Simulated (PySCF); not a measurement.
# The 31-electron isoelectronic series, non-relativistic

Calculated with PySCF 2.14 from differences of total energies of unrestricted determinants, without spin-orbit coupling. Each ion has its own even-tempered basis scaled to its charge (17s11p7d4f4g for the first); frozen: [Ne]. Ionisation energies in eV, correlation energies of the ion in mhartree.

| ion | configuration | UHF | LDA | PBE | PBE0 | r2SCAN | MP2 (outer shells) | E_corr MP2 | NIST (with spin-orbit, Breit and QED) |
| --- | --- | --- | --- | --- | --- | --- | --- | --- | --- |
| Rf⁷³⁺ | [Ar] 3d10 4s2 4p1 (2P) | 5404.1 | 5409.0 | 5408.3 | 5407.6 | 5406.8 | 5405.1 | -1049.3 | 6200 ± 90 (t) |
| Hs⁷⁷⁺ | [Ar] 3d10 4s2 4p1 (2P) | 5963.3 | 5968.4 | 5967.8 | 5967.0 | 5966.1 | 5964.2 | -1052.2 | 6950 ± 120 (t) |
| Ds⁷⁹⁺ | [Ar] 3d10 4s2 4p1 (2P) | 6253.2 | 6258.5 | 6257.8 | 6257.0 | 6256.1 | 6254.2 | -1054.5 | 7350 ± 140 (t) |

Q: Interpolate the row of Sg⁷⁵⁺.

A: configuration [Ar] 3d10 4s2 4p1 (2P); UHF 5680.3; LDA 5685.4; PBE 5684.7; PBE0 5683.9; r2SCAN 5683.1; MP2 (outer shells) 5681.3; E_corr MP2 -1051.5; NIST (with spin-orbit, Breit and QED) 6570 ± 100 (t).

Each ion has its own basis, which adds noise of up to about 0.1 % along the series.

NIST values marked (s) are semi-empirical, (t) theoretical. Open shells are high-spin determinants of the terms that Hund's rules give.

All relativistic terms are absent from the calculated values; where these lie close to NIST, scalar and spin-orbit shifts of opposite sign can cancel.
